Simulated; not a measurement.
Results of a calculation; reference values are marked as such.
Charge is removed step by step from the 7s1/2 level of the lawrencium ion Lr2+, starting from [Rn] 5f14 7s1. Level of theory: Dirac Kohn-Sham, PBE, spin-unpolarised, spherical densities, finite nucleus; Fermi nuclear charge, rms radius 5.95 fm (estimated from 0.836 A^(1/3) + 0.57 fm) (a radial shooting solver on a logarithmic mesh with Libxc functionals).

removed (e)	E - E(0) (eV)	eigenvalue (eV)	E minus straight line (eV)
0	0.000	-18.211	0.000
0.1	1.856	-18.919	-0.326
0.2	3.784	-19.633	-0.581
0.3	5.783	-20.353	-0.765
0.4	7.855	-21.079	-0.876
0.5	9.999	-21.811	-0.914
0.6	12.217	-22.549	-0.879
0.7	14.509	-23.290	-0.769
0.8	16.875	-24.030	-0.586
0.9	19.315	-24.762	-0.329
1	21.827	-25.459	0.000

Removing the whole electron costs 21.827 eV by Delta-SCF, against 18.211 eV from minus the eigenvalue at the starting occupation. Slater's transition state (half an electron removed) gives 21.811 eV. Integrating minus the eigenvalue over the occupation (Janak's theorem) gives 21.826 eV. The mean slope of the eigenvalue, de/dn, is 7.25 eV per electron. Ionisation energy of Lr2+ in the NIST Atomic Spectra Database: 21.80 eV (theoretical).

Beside tabulated values, note that spin-unpolarised runs miss the spin-polarisation part of the exchange energy of open shells.

Timing: 11 timed runs behind this needed 0.21 to 0.24 s of wall time each (median 0.22 s), on one thread (processor not recorded).
